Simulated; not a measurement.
Reactions of CH10BNSi2, SMILES `CN([SiH3])B[SiH3]`.

Gas-phase electronic energies from the program, PBE0-D4/def2-TZVP geometries. CCSD(T)/CBS is the MP2 limit (def2-TZVPP, def2-QZVPP) plus CCSD(T) − MP2 in def2-TZVPP, frozen cores. This one scheme is used for every species. Double bonds are as drawn, so ΔE can hold a change between cis and trans. DFT in def2-TZVPP. def2 core potentials past Kr. For Ge, I, Sn outer-core shells are correlated without core-valence functions, which leaves a few kJ/mol of doubt a bond. Scalar relativity is left out up to krypton. Each species was taken in one conformer, which may not be the lowest.

| reaction | CCSD(T)/CBS(def2) (kJ/mol) |
| --- | --- |
| `CN([SiH3])B[SiH3]` + `C/C=N/C` → `C/N=C(\C)[SiH3]` + `BN(C)[SiH3]` | ? |
| `CN([SiH3])B[SiH3]` + `BO` → `BOB[SiH3]` + `CN[SiH3]` | 45 |
| `CN([SiH3])B[SiH3]` + `C=CI` → `[SiH3]/C=C/I` + `CNB[SiH3]` | 23 |
| `CN([SiH3])B[SiH3]` + `BS[CH2][GeH3]` → `BSCB[SiH3]` + `C[N]([SiH3])[GeH3]` | 120 |
| `CN([SiH3])B[SiH3]` + `C[SiH2][AlH][OH]` → `C[SiH2][AlH][O][SiH3]` + `CNB[SiH3]` | -79 |
| `CN([SiH3])B[SiH3]` + `[CH3][SnH3]` → `[CH3][SnH2][BH][SiH3]` + `CN[SiH3]` | ? |
| `CN([SiH3])B[SiH3]` + `OB(Cl)CF` → `FCB(Cl)O[SiH3]` + `CNB[SiH3]` | -71 |
| `CN([SiH3])B[SiH3]` + `F[SiH2]N[SiH3]` → `F[SiH2]N([SiH3])[SiH3]` + `BN(C)[SiH3]` | -74 |
| `CN([SiH3])B[SiH3]` + `CC(C)=N` → `CC(C)=N[SiH3]` + `BN(C)[SiH3]` | -47 |
| `CN([SiH3])B[SiH3]` + `NB(O)Cl` → `BN(C)[SiH3]` + `NB(Cl)O[SiH3]` | ? |

(1) Fill in the missing values. (An estimate is asked.)

Largest T1 diagnostic: 0.014, for `BSCB[SiH3]`.

Answers

(1) The program gave: `CN([SiH3])B[SiH3]` + `C/C=N/C` → `C/N=C(\C)[SiH3]` + `BN(C)[SiH3]`: +5.1 kJ/mol; `CN([SiH3])B[SiH3]` + `[CH3][SnH3]` → `[CH3][SnH2][BH][SiH3]` + `CN[SiH3]`: +145.6 kJ/mol; `CN([SiH3])B[SiH3]` + `NB(O)Cl` → `BN(C)[SiH3]` + `NB(Cl)O[SiH3]`: -101.9 kJ/mol.

Wall times of runs on species here (5 to 15 atoms): PBE0-D4/def2-TZVPP single point (25 runs), 0.65 to 20 s each on 2 to 4 threads; CCSD(T)/def2-TZVPP single point (25 runs), 2 s to 13 min each on 2 to 4 threads, plus one NVIDIA H100 GPU for one of the runs. They ran on various AMD EPYC, Arm Neoverse and Intel Xeon processors (where recorded). Some hosts and some GPUs were shared, so the times are rough. The program was a development build.
